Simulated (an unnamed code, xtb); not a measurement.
C4H7BrSi: 5 structures ranked

5 gas-phase structures of C4H7BrSi, from a drawn sample of its isomers (lower ones may exist). Each was relaxed with GFN2-xTB; where two conformers were screened, the lower at r2SCAN-D4/def2-SVP//GFN2-xTB is listed:

A. `C#CC[SiH2]CBr`, a singlet
B. `C#CC[Si@@H](C)Br`, a singlet
C. `C#C[Si@@H](C)CBr`, a singlet
D. `C#C[C@@H](Br)[SiH2]C`, a singlet
E. `C#C[Si](C)(C)Br`, a singlet

Task: Estimate their order in r2SCAN-D4/def2-SVP//GFN2-xTB energy at these geometries, lowest first.

Result: Calculated order at r2SCAN-D4/def2-SVP//GFN2-xTB: E (0.0), B (12.9), C (39.6), D (52.1), A (52.5) kcal/mol. Less than 1 kcal/mol parts D and A, so the order within that pair means little.

Energies above the lowest of each column, in kcal/mol; the last columns are at r2SCAN-D4/def2-SVP geometries and were run for some of them only (a dash: not run or not comparable):

```csv
structure,GFN2-xTB,HF/STO-3G,r2SCAN-D4/def2-SVP//GFN2-xTB,r2SCAN-D4/def2-SVP,CCSD(T)/def2-SVP + ΔMP2/def2-TZVPP
E,6.9,0.0,0.0,0.0,0.0
B,0.0,15.6,12.9,12.6,15.3
C,37.2,36.2,39.6,39.7,38.4
D,31.9,53.6,52.1,–,–
A,32.8,52.2,52.5,–,–
```

CCSD(T)/def2-SVP + ΔMP2/def2-TZVPP puts E lowest of those it was run on; GFN2-xTB picks B. Flexible structures stand in one conformer each, not always the lowest. Frequencies (GFN2-xTB) were run for B, C, E alone. ΔMP2 is the change of the MP2 energy from the smaller to the larger basis.

Over these structures GFN2-xTB departs from r2SCAN-D4/def2-SVP//GFN2-xTB by 9.5 kcal/mol on average once a common shift is removed. The r2SCAN-D4/def2-SVP//GFN2-xTB energy: about 3.3 s on a shared host (unnamed code, xtb 6.7.1).

Hardware used for the timed runs behind this: 2 threads of Intel Xeon Platinum 8259CL (Skylake/Cascade Lake). The machines were shared with other jobs. The unnamed code was a development build.
